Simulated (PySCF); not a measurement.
Order these species by their calculated properties.

Each SMILES stands for a single optimised conformer of the isolated species (atoms past krypton carry core potentials, spin–orbit coupling is left out). Electronic properties by PySCF.

Dipoles, sizes and rotational constants follow the conformer. The torsions of the flexible species, by atom-mapped SMILES:
- `[CH3:1][O:2][Al@@H-:3]([NH3+:4])[CH2:5][SiH3:6]`: C1–O2–Al3–N4 -169°, O2–Al3–C5–Si6 -100°
- `[CH3:1][C:2](=[S:3])[c:4]1[cH:5][cH:6][cH:7][o:8]1`: C1–C2–C4–C5 179°
- `[F:1][C@H:2]([Cl:3])[C:4]([F:5])([F:6])[F:7]`: F1–C2–C4–F5 61°

(1) Rank by smallest rotational constant, highest first (PBE0-D3(BJ)/def2-SVP).
A. `F[C@H](Cl)C(F)(F)F`
B. `[NH3]->[Zr](<-[NH3])([F])([F])([F])[F]`
C. `C[O][Al@@H-]([NH3+])[CH2][SiH3]`
D. `[As]#[As]`
E. `CC(=S)c1ccco1`

(2) Rank by vertical ionisation energy, lowest first (ΔSCF CAM-B3LYP/def2-SVPD at PBE0-D3(BJ)/def2-SVP geometries).
A. `[CH3][Ti]([CH3])([CH3])[NH2]`
B. `c1ccoc1C(C)=S`
C. `C[O][Al@@H-]([NH3+])[CH2][SiH3]`
D. `[NH3]->[Zr](<-[NH3])([F])([F])([F])[F]`
E. `F[C@H](Cl)C(F)(F)F`

(3) Give the two extremes of that set in kJ/mol.

(4) Rank by lowest singlet excitation, lowest first (TDDFT CAM-B3LYP/def2-SVPD at PBE0-D3(BJ)/def2-SVP geometries).
A. `C[O][Al@@H-]([NH3+])[CH2][SiH3]`
B. `CC(=S)C1=CC=CO1`
C. `F[C@H](Cl)C(F)(F)F`
D. `[NH3]->[Zr](<-[NH3])([F])([F])([F])[F]`
E. `C[CH2][Sn]([I])([CH2]C)[CH2]C`
F. `[CH3][Ti]([CH3])([CH3])[NH2]`

(5) By how much do the two ends of that ranking differ?

(6) Rank by lowest triplet excitation (Tamm–Dancoff), lowest first (TDA CAM-B3LYP/def2-SVPD at PBE0-D3(BJ)/def2-SVP geometries).
A. `[In]([CH2]C)([CH2]C)[C]#C`
B. `CC(=S)c1ccco1`
C. `[NH3]->[Zr](<-[NH3])([F])([F])([F])[F]`
D. `F[C@H](Cl)C(F)(F)F`

(7) By how much do the two ends of that ranking differ?

(8) Rank by HOMO–LUMO gap, lowest first (CAM-B3LYP/def2-SVPD at PBE0-D3(BJ)/def2-SVP geometries).
A. `CC(=S)c1ccco1`
B. `F[C@H](Cl)C(F)(F)F`
C. `[NH3]->[Zr](<-[NH3])([F])([F])([F])[F]`
D. `C[CH2][Sn]([I])([CH2]C)[CH2]C`
E. `C#[C][In]([CH2]C)[CH2]C`

(9) Rank by HOMO energy, lowest first (CAM-B3LYP/def2-SVPD at PBE0-D3(BJ)/def2-SVP geometries).
A. `CC(=S)C1=CC=CO1`
B. `C#[C][In]([CH2]C)[CH2]C`
C. `[CH3][Ti]([CH3])([CH3])[NH2]`
D. `[NH3]->[Zr](<-[NH3])([F])([F])([F])[F]`
E. `F[C@H](Cl)C(F)(F)F`
F. `C[CH2][Sn]([I])([CH2]C)[CH2]C`

## Answers

(1) D (3.085 GHz), A (1.457 GHz), B (1.351 GHz), C (1.002 GHz), E (0.943 GHz).

(2) B (8.23 eV), C (8.88 eV), A (9.29 eV), D (12.07 eV), E (12.35 eV).

(3) `CC(=S)c1ccco1`: 794 kJ/mol; `F[C@H](Cl)C(F)(F)F`: 1191 kJ/mol.

(4) B (2.31 eV), F (3.71 eV), E (5.26 eV), A (6.09 eV), C (7.61 eV), D (7.90 eV).

(5) By 5.59 eV, between `[NH3]->[Zr](<-[NH3])([F])([F])([F])[F]` and `CC(=S)c1ccco1`.

(6) B (1.91 eV), A (4.09 eV), D (6.84 eV), C (7.71 eV).

(7) By 5.80 eV, between `[NH3]->[Zr](<-[NH3])([F])([F])([F])[F]` and `CC(=S)c1ccco1`.

(8) A (6.18 eV), E (7.58 eV), D (8.51 eV), C (11.28 eV), B (11.86 eV).

(9) D (-11.20 eV), E (-11.07 eV), C (-8.73 eV), F (-8.20 eV), B (-8.09 eV), A (-7.69 eV).

Wall time of the runs: PBE0-D3(BJ)/def2-SVP geometry optimisation (5 runs, 2 to 18 atoms), 3.4 s to 3.9 min each; TDDFT CAM-B3LYP/def2-SVPD (7 runs, 8 to 23 atoms), 71 s to 7.8 min each. They ran on one thread of AMD EPYC or Intel Xeon 6975P-C (where recorded). The times give a sense of scale, and aren't a controlled comparison. Some hosts were shared with other jobs.
